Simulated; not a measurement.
Species: C₄H₁₂Zr, net charge 0, singlet state. 
Coordinates optimised at B3LYP-D3(BJ)/def2-TZVP:
```
Zr
C 1 2.2305
H 2 1.0962 1 111.19
H 2 1.0962 3 107.70 1 122.05
H 2 1.0962 3 107.70 4 115.89
C 1 2.2305 2 109.47 3 120.11
H 6 1.0962 1 111.21 2 -120.83
H 6 1.0962 7 107.70 1 -122.06
H 6 1.0962 7 107.70 8 -115.90
C 1 2.2305 2 109.47 3 -119.89
H 10 1.0962 1 111.21 2 -120.83
H 10 1.0962 11 107.70 1 -122.06
H 10 1.0962 11 107.70 12 -115.90
C 1 2.2305 2 109.47 3 0.11
H 14 1.0962 1 111.21 2 -120.83
H 14 1.0962 15 107.70 1 -122.06
H 14 1.0962 15 107.70 16 -115.90
```
Charge 0, spin multiplicity 1.

Basis-set convergence of Hartree-Fock and CCSD(T) correlation energies (hartree) with the program. Cores are frozen in the correlated levels unless marked. No spin-orbit coupling. The frozen core is the preceding noble-gas configuration, with the filled d and f shells of earlier blocks. In def2 rows, elements after Kr have scalar-relativistic effective core potentials.

```tsv
basis	functions	E(HF)	E(corr, CCSD(T))
def2-SVPD	210	-204.84768	-0.83350
def2-TZVPPD	408	-205.03438	-0.95621
def2-QZVPPD	729	-205.04592	-0.99677
```

Extrapolating the two largest sets (X = 3 and 4) as X^-3: E(corr) = (64·(-0.99677) - 27·(-0.95621))/37 = -1.0264 Eh, an estimate of the basis-set limit. The largest set recovers 97.1 % of it, the smallest 81.2 %.
